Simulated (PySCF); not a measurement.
**SrAt: energy against distance**

Set-up: PySCF, scalar-relativistic core potentials, basis sets Sr def2-SVP with ECP28, At def2-SVP with ECP60. Energies in eV from Sr + At in their ground configurations at the same level. State: ²Σ⁺ (doublet), unpaired electrons σ ↑.

All columns are r²SCAN. A positive dipole means Sr(−)At(+).

```json
{"R (Å)": "2.662", "E (eV)": "-2.415", "μ (D)": "-3.56", "Mulliken charge on Sr (basis-dependent)": "0.26", "HOMO (eV)": "-3.48", "LUMO (eV)": "-2.19", "Mayer bond order": "1.30", "⟨S²⟩": "0.75"}
{"R (Å)": "2.785", "E (eV)": "-2.854", "μ (D)": "-3.98", "Mulliken charge on Sr (basis-dependent)": "0.31", "HOMO (eV)": "-3.57", "LUMO (eV)": "-2.29", "Mayer bond order": "1.21", "⟨S²⟩": "0.75"}
{"R (Å)": "2.909", "E (eV)": "-3.089", "μ (D)": "-4.47", "Mulliken charge on Sr (basis-dependent)": "0.36", "HOMO (eV)": "-3.68", "LUMO (eV)": "-2.39", "Mayer bond order": "1.14", "⟨S²⟩": "0.75"}
{"R (Å)": "3.002", "E (eV)": "-3.171", "μ (D)": "-4.87", "Mulliken charge on Sr (basis-dependent)": "0.39", "HOMO (eV)": "-3.75", "LUMO (eV)": "-2.46", "Mayer bond order": "1.09", "⟨S²⟩": "0.75"}
{"R (Å)": "3.095", "E (eV)": "-3.193", "μ (D)": "-5.30", "Mulliken charge on Sr (basis-dependent)": "0.42", "HOMO (eV)": "-3.83", "LUMO (eV)": "-2.53", "Mayer bond order": "1.04", "⟨S²⟩": "0.75"}
{"R (Å)": "3.188", "E (eV)": "-3.172", "μ (D)": "-5.75", "Mulliken charge on Sr (basis-dependent)": "0.44", "HOMO (eV)": "-3.91", "LUMO (eV)": "-2.60", "Mayer bond order": "1.00", "⟨S²⟩": "0.75"}
{"R (Å)": "3.312", "E (eV)": "-3.093", "μ (D)": "-6.37", "Mulliken charge on Sr (basis-dependent)": "0.47", "HOMO (eV)": "-4.01", "LUMO (eV)": "-2.69", "Mayer bond order": "0.96", "⟨S²⟩": "0.75"}
{"R (Å)": "3.466", "E (eV)": "-2.942", "μ (D)": "-7.18", "Mulliken charge on Sr (basis-dependent)": "0.50", "HOMO (eV)": "-4.13", "LUMO (eV)": "-2.80", "Mayer bond order": "0.91", "⟨S²⟩": "0.75"}
{"R (Å)": "3.652", "E (eV)": "-2.719", "μ (D)": "-8.16", "Mulliken charge on Sr (basis-dependent)": "0.52", "HOMO (eV)": "-4.27", "LUMO (eV)": "-2.94", "Mayer bond order": "0.86", "⟨S²⟩": "0.75"}
{"R (Å)": "3.900", "E (eV)": "-2.394", "μ (D)": "-9.47", "Mulliken charge on Sr (basis-dependent)": "0.55", "HOMO (eV)": "-4.42", "LUMO (eV)": "-3.11", "Mayer bond order": "0.81", "⟨S²⟩": "0.75"}
```

A fit through these points gives, at Re = 3.091 Å, μ = -5.28 D and dμ/dR = -4.73 D/Å; the reduced mass is 61.97 u.

Q: How strong is the fundamental in the double-harmonic approximation, I = 42.26·(dμ/dR)²/μred km/mol?

A: I = 42.26·(-4.73)²/61.97 = 15.3 km/mol at r²SCAN.

These are scalar-relativistic numbers at best; spin–orbit coupling would shift them, the dissociation energy most. The state was picked by a PBE0 search and need not be the measured ground state.
